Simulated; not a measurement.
Calculated with an electronic-structure code (gas phase, PBE0-D4/def2-TZVP geometries, no zero-point term in ΔE). CCSD(T)/CBS adds triple-zeta CCSD(T) − MP2 to the extrapolated MP2 energy (def2 sets, frozen cores). This one scheme is used for every species. Functionals use def2-TZVPP. For Ge outer-core shells are correlated without core-valence functions, which leaves a few kJ/mol of doubt a bond. Scalar relativity is left out up to krypton. Each species was taken in one conformer, which may not be the lowest.

Reaction (substitution at a C–Ge bond): `C=[CH][GeH2][OH]` + `[OH][AlH2]` → `C=C[O][AlH2]` + `[OH][GeH3]`

```tsv
level	ΔE (kJ/mol)
r2SCAN	46.1
PBE0	45.4
CCSD(T)/def2-TZVPP	59.1
HF/def2-QZVPP	40.5
```

**Question.** What does CCSD(T)/CBS give? (An estimate is asked.)

**Answer.** The program gave: +61.3 kJ/mol. The listed levels differ from it by -15.2, -15.9, -2.2, -20.8 kJ/mol.

Largest T1 diagnostic among the species: 0.013.

In def2-TZVPP, CCSD(T) changes the Hartree–Fock value by +16.9 kJ/mol (the triples alone add +1.1 kJ/mol) and MP2 changes it by +22.6 kJ/mol. The D4 term adds +3.1 kJ/mol with B3LYP and +1.7 kJ/mol with PBE0; it sums over pairs of atoms, weighted by their polarisabilities, and B3LYP, whose exchange is more repulsive, gets the larger term.

B3LYP here is the variant with VWN-RPA as its local correlation; programs differ in this.

CCSD(T)/CBS has its own doubt, a few kJ/mol and more with outer-core shells, so smaller differences from it don't rank the levels.

Wall times of runs on species here (5 to 10 atoms): PBE0-D4/def2-TZVPP single point (4 runs), 0.4 to 3.2 s each; MP2/def2-QZVPP single point (2 runs), 17 to 22 s each; PBE0-D4/def2-TZVP vibrational analysis (3 runs), 11 s to 2.1 min each; CCSD(T)/def2-TZVPP single point (4 runs), 2.5 s to 1.8 min each. They ran on 2 to 4 threads of various Arm Neoverse and Intel Xeon processors (where recorded). Some hosts were shared, and the program was a development build.
